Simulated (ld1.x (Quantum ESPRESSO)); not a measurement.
# PBE PAW dataset for selenium, scalar-relativistic all-electron reference.

Input for ld1.x (Quantum ESPRESSO) 7.5:

```
&input
   title='Se', zed=34., rel=1, dft='PBE', iswitch=3,
   config='[Ar] 3d10 4s2 4p4 4d-2',
   nld=3, rlderiv=1.80, eminld=-3.0, emaxld=5.0, deld=0.02
 /
 &inputp
   pseudotype=3, lpaw=.true., tm=.true., lloc=-1, rcloc=1.45,
   nlcc=.true., new_core_ps=.true., rcore=1.15,
   which_augfun='PSQ', rmatch_augfun_nc=.true.,
   file_pseudopw='Se.UPF', file_wfcaegen='ae.wfc', file_wfcncgen='nc.wfc', file_beta='beta', file_chi='chi', file_wfcusgen='us.wfc'
 /
6
4S  1  0   2.00   0.00  1.15  1.35  0.0
4S  1  0   0.00  -0.55  1.15  1.35  0.0
4P  2  1   4.00   0.00  1.25  1.65  0.0
4P  2  1   0.00   0.35  1.25  1.65  0.0
4D  3  2  -2.00   0.40  1.30  1.55  0.0
4D  3  2  -2.00   2.50  1.30  1.55  0.0
 &test
   configts(1)='4s2 4p4'
 /
```

Command:

```bash
ld1.x < Se.in > Se.out
```

The program printed (shortened: banner, matrices, multipoles, cross overlaps and the repeated all-electron block are left out):

```
Program LD1 v.7.5
     --------------------------- All-electron run ----------------------------

     Se
     scalar relativistic calculation

     atomic number is 34.00
     dft =PBE   lsd =0 sic =0 latt =0  beta=0.20 tr2=1.0E-14
     Exchange-correlation= PBE
                           (   1   4   3   4   0   0   0)
     mesh =1211 r(mesh) =  99.34906 a.u. xmin = -7.00 dx = 0.01250
     1 Ry =  13.60569312 eV, c = 137.03599908

     n l     nl                  e(Ry)          e(Ha)          e(eV)
     1 0     1S 1( 2.00)      -919.1109      -459.5554    -12505.1404
     2 0     2S 1( 2.00)      -118.1270       -59.0635     -1607.1992
     2 1     2P 1( 6.00)      -103.8987       -51.9494     -1413.6139
     3 0     3S 1( 2.00)       -15.6929        -7.8465      -213.5132
     3 1     3P 1( 6.00)       -11.2438        -5.6219      -152.9802
     3 2     3D 1(10.00)        -3.9046        -1.9523       -53.1252
     4 0     4S 1( 2.00)        -1.2706        -0.6353       -17.2871
     4 1     4P 1( 4.00)        -0.4786        -0.2393        -6.5114

     final scf error:  7.2E-15 reached in  37 iterations

     Etot =   -4859.930912 Ry,   -2429.965456 Ha,  -66122.728588 eV

     Ekin =    4959.210068 Ry,    2479.605034 Ha,   67473.490323 eV
     Encl =  -11716.142983 Ry,   -5858.071491 Ha, -159406.246009 eV
     Eh   =    2072.608841 Ry,    1036.304420 Ha,   28199.279851 eV
     Exc  =    -175.606838 Ry,     -87.803419 Ha,   -2389.252753 eV

     normalization and overlap integrals

     s(1S/1S) =  1.000000  <r> =   0.0441  <r2> =    0.0026  r(max) =   0.0287
     s(2S/2S) =  1.000000  <r> =   0.1959  <r2> =    0.0453  r(max) =   0.1651
     s(2P/2P) =  1.000000  <r> =   0.1711  <r2> =    0.0359  r(max) =   0.1318
     s(3S/3S) =  1.000000  <r> =   0.5740  <r2> =    0.3794  r(max) =   0.5021
     s(3P/3P) =  1.000000  <r> =   0.5896  <r2> =    0.4078  r(max) =   0.5021
     s(3D/3D) =  1.000000  <r> =   0.6306  <r2> =    0.4978  r(max) =   0.4544
     s(4S/4S) =  1.000000  <r> =   1.7954  <r2> =    3.7077  r(max) =   1.5085
     s(4P/4P) =  1.000000  <r> =   2.3024  <r2> =    6.2781  r(max) =   1.8196

     ------------------------ End of All-electron run ------------------------

     --------------------- Generating PAW atomic setup --------------------

      Generating local potential from pseudized AE potential:
      Matching radius rcloc =   1.4500

      Local pseudo, rcloc= 1.453 Estimated cut-off energy=    11.57 Ry

      Computing core charge for nlcc:

       r > 1.16 : true rho core
      Core charge pseudized with two Bessel functions
      Integrated core pseudo-charge :  10.71
      Wfc-us  4S rcutus= 1.348  Estimated cut-off energy=    23.32 Ry
      Wfc-us  4S rcutus= 1.348  Estimated cut-off energy=    24.18 Ry
      Wfc-us  4P rcutus= 1.646  Estimated cut-off energy=    27.11 Ry
      Wfc-us  4P rcutus= 1.646  Estimated cut-off energy=    28.34 Ry
      Wfc-us  4D rcutus= 1.566  Estimated cut-off energy=    41.80 Ry
      Wfc-us  4D rcutus= 1.566  Estimated cut-off energy=    44.32 Ry

     Required augmentation: PSQ   radius:    1.650000

     Q pseudized with Bessel functions
     Expected ecutrho=     235.7851 due to l1=  2   l2=  2

     Estimated PAW energy = -189.069110 Ryd

     ------------------- End of pseudopotential generation -------------------

     Computing logarithmic derivative in   1.80834
     Computing logarithmic derivative in   1.80834
     Computing the partial wave expansion
     R is outside the sphere for l=    0 j= 0.00
     R is outside the sphere for l=    0 j= 0.00
     R is outside the sphere for l=    1 j= 0.00
     R is outside the sphere for l=    1 j= 0.00
     R is outside the sphere for l=    2 j= 0.00
     R is outside the sphere for l=    2 j= 0.00

     ---------------------- Testing the pseudopotential ----------------------

     Se
     scalar relativistic calculation

     atomic number is 34.00   valence charge is  6.00
     dft = SLA  PW   PBX  PBC   lsd =0 sic =0 latt =0  beta=0.20 tr2=1.0E-14
     mesh =1211 r(mesh) =  99.34906 xmin = -7.00 dx = 0.01250

     n l     nl             e AE (Ry)        e PS (Ry)    De AE-PS (Ry)
     1 0     4S   1( 2.00)       -1.27058       -1.27059        0.00001
     2 1     4P   1( 4.00)       -0.47858       -0.47858        0.00000

     eps = 1.9E-18  iter =  4

     Etot =   -4859.930912 Ry,   -2429.965456 Ha,  -66122.728588 eV
     Etotps =  -189.069139 Ry,     -94.534570 Ha,   -2572.416687 eV

     Ekin =      32.403124 Ry,      16.201562 Ha,     440.866959 eV
     Encl =     -61.213191 Ry,     -30.606596 Ha,    -832.847897 eV
     Ehrt =      15.347763 Ry,       7.673882 Ha,     208.816959 eV
     Ecxc =    -175.606835 Ry,     -87.803417 Ha,   -2389.252707 eV
     (Ecc =     -22.988945 Ry,     -11.494473 Ha,    -312.780532 eV)

     ---------------------- End of pseudopotential test ----------------------
```

Note: ghost states, extra bound levels that the all-electron valence spectrum of the same l lacks: d at -30.6 eV, s at -27.3 eV. A true bound ghost makes a file unfit for plane-wave use.

Generation and configuration tests took about 1.7 s on one core of a shared server CPU.
